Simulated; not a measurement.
Input (B3LYP-D3(BJ)/def2-TZVP):

Input:
```yaml
crystal:
  periodic: [false, false, false]
  atoms:
    - {symbol: Hf, position_ang: [0.01859002, 0.00733445, -1.17560964]}
    - {symbol: H, position_ang: [-0.02146000, -0.02945624, 1.18346603]}
basis:
  gaussian:
    orbitals: def2-TZVP
hamiltonian:
  xc: b3lyp
  dispersion: d3bj
magnetization: {spin_polarized: true, initial_magnetization: 1}
relax: {f_tol: 0.002, max_steps: 150}
```

End of the output:

```
integrals: 0.01 GiB planned
442 factors; integrals over basis functions are off by at most 4.3e-4 eV
mean field: 0.13 GiB planned
mean field evaluation 96: about -1318.8428 eV, gradient 9.0e-2 eV
mean field -1318.84329743 eV, -48.4665972365 hartree, gradient 1.1e-7 eV, S^2 0.798813; 1 other end points of the search recorded, 0 dependent functions left out
the calculation of the forces begins
reference -1318.84346753 eV, -48.4666034876 hartree; 7, 6 occupied and 39, 40 virtual orbitals, 442 factors
relax step   3: F+E_penalty+E_count = -1318.87144562 eV  Δ(F+E_penalty+E_count) = +3.528e-1 eV  max|allowed force component| = 4.071e0 eV/Å  Δτ_max = 0.1951 Å  (205 SCF iters, rejected (line search))
these checks for a lower state are left out or cut short: starts, cluster_reference, orbital_swaps, neighbouring_geometries, increment
integrals: 0.01 GiB planned
442 factors; integrals over basis functions are off by at most 2.0e-4 eV
mean field: 0.13 GiB planned
mean field -1319.26565282 eV, -48.4821185109 hartree, gradient 4.1e-6 eV, S^2 0.772359; 0 other end points of the search recorded, 0 dependent functions left out
the calculation of the forces begins
reference -1319.26582657 eV, -48.4821248960 hartree; 7, 6 occupied and 39, 40 virtual orbitals, 442 factors
relax step   4: F+E_penalty+E_count = -1319.29412664 eV  Δ(F+E_penalty+E_count) = -6.992e-2 eV  max|allowed force component| = 6.162e-1 eV/Å  Δτ_max = 0.0976 Å  (63 SCF iters, accepted)
these checks for a lower state are left out or cut short: starts, cluster_reference, orbital_swaps, neighbouring_geometries, increment
integrals: 0.01 GiB planned
442 factors; integrals over basis functions are off by at most 1.6e-4 eV
mean field: 0.13 GiB planned
mean field evaluation 128: about -1319.2811 eV, gradient 9.0e-2 eV
mean field -1319.28144844 eV, -48.4826989890 hartree, gradient 2.3e-6 eV, S^2 0.775572; 0 other end points of the search recorded, 0 dependent functions left out
the calculation of the forces begins
reference -1319.28162295 eV, -48.4827054022 hartree; 7, 6 occupied and 39, 40 virtual orbitals, 442 factors
relax step   5: F+E_penalty+E_count = -1319.31023350 eV  Δ(F+E_penalty+E_count) = -1.611e-2 eV  max|allowed force component| = 2.490e-2 eV/Å  Δτ_max = 0.0259 Å  (60 SCF iters, accepted)
these checks for a lower state are left out or cut short: starts, cluster_reference, orbital_swaps, neighbouring_geometries, increment
integrals: 0.01 GiB planned
442 factors; integrals over basis functions are off by at most 1.6e-4 eV
mean field: 0.13 GiB planned
mean field -1319.28145896 eV, -48.4826993756 hartree, gradient 2.1e-6 eV, S^2 0.775734; 0 other end points of the search recorded, 0 dependent functions left out
the calculation of the forces begins
reference -1319.28163351 eV, -48.4827057902 hartree; 7, 6 occupied and 39, 40 virtual orbitals, 442 factors
relax step   6: F+E_penalty+E_count = -1319.31026346 eV  Δ(F+E_penalty+E_count) = -2.996e-5 eV  max|allowed force component| = 5.378e-4 eV/Å  Δτ_max = 0.0012 Å  (61 SCF iters, accepted)
integrals: 0.01 GiB planned
442 factors; integrals over basis functions are off by at most 1.6e-4 eV
mean field: 0.13 GiB planned
mean field evaluation 160: about -1319.1661 eV, gradient 2.0e-1 eV
mean field evaluation 192: about -1319.1637 eV, gradient 2.0e0 eV
mean field -1319.28145896 eV, -48.4826993756 hartree, gradient 2.1e-6 eV, S^2 0.775734; 4 other end points of the search recorded, 0 dependent functions left out
the calculation of the forces begins
reference -1319.28163351 eV, -48.4827057902 hartree; 7, 6 occupied and 39, 40 virtual orbitals, 442 factors
Total energy: -1319.31043801 eV, -48.4837643362 hartree
Atom 0 at     0.014155     0.003261    -0.914400 Å, force    -0.000009    -0.000008     0.000538 eV/Å
Atom 1 at    -0.017025    -0.025383     0.922257 Å, force     0.000009     0.000008    -0.000538 eV/Å
Dipole moment:     0.005174     0.004753    -0.304740 e Å
```
